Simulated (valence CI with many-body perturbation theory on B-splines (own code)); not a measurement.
The numbers below are computed, except where a source is named.
# Fm LXXXVII in three bases

Level of theory: relativistic CI+MBPT: four valence electrons over a frozen Dirac-Fock core [Ne], a basis of 9 s, 9 p, 8 d, 6 f, 3 g, 1 h functions for each j, with the one-electron correlation potential Σ1 (screened to all orders), the two-electron term Σ2, the three-electron term Σ3, Breit, model QED; selected single and double excitations, second order for the rest, scaled by the run's own slope (own B-spline code, finite nucleus).

The last digits are not significant, and no measured levels were compared; by estimate large intervals hold to a few tenths of a per cent, small ones and those within an open d or f shell to about a per cent.

The reference run has the lowest level (3s^2 3p1/2^2) J=0 and an ionisation energy of 14186.1 eV. Its largest variational space holds 20000 state functions.

Levels are named by their leading jj configuration (3d3/2^4 stands for four electrons in 3d with j = 3/2), which in mixed levels can hold well under half, so a name can repeat and another be missing.

Changed runs:
A. basis 6 s, 6 p, 5 d, 3 f, 1 g
B. basis 5 s, 5 p, 4 d, 2 f

Excitation energies of the reference run in cm⁻¹, and shifts in cm⁻¹:

| Level | Reference | A | B |
| --- | --- | --- | --- |
| (3s^2 3p1/2 3p3/2) J=1 | 12838100 | -72 | -367 |
| (3s^2 3p1/2 3p3/2) J=2 | 12936500 | +72 | +85 |
| (3s 3p1/2^2 3p3/2) J=2 | 15124400 | -88 | -429 |
| (3s 3p1/2^2 3p3/2) J=1 | 15381100 | -1.2 | -115 |
| (3s^2 3p1/2 3d3/2) J=2 | 15441200 | +157 | +241 |
| (3s^2 3p1/2 3d3/2) J=1 | 16070100 | +399 | +1294 |
| (3s 3p1/2^2 3d3/2) J=1 | 17786900 | +49 | -53 |
| (3s 3p1/2^2 3d3/2) J=2 | 17881200 | +173 | +393 |
| (3s^2 3p1/2 3d5/2) J=2 | 18305400 | +214 | +483 |
| (3s^2 3p1/2 3d5/2) J=3 | 18336200 | +367 | +970 |
| (3s 3p1/2^2 3d5/2) J=3 | 20597900 | +187 | +289 |
| (3s 3p1/2^2 3d5/2) J=2 | 20773300 | +367 | +1027 |
| Ionisation energy (eV) | 14186.1 | -0.027 | -0.13 |

Cost: 3 timed runs behind this needed 10 to 30 s of wall time each, on one thread of Arm Neoverse V1. The hosts were shared with other jobs, which can slow a run.
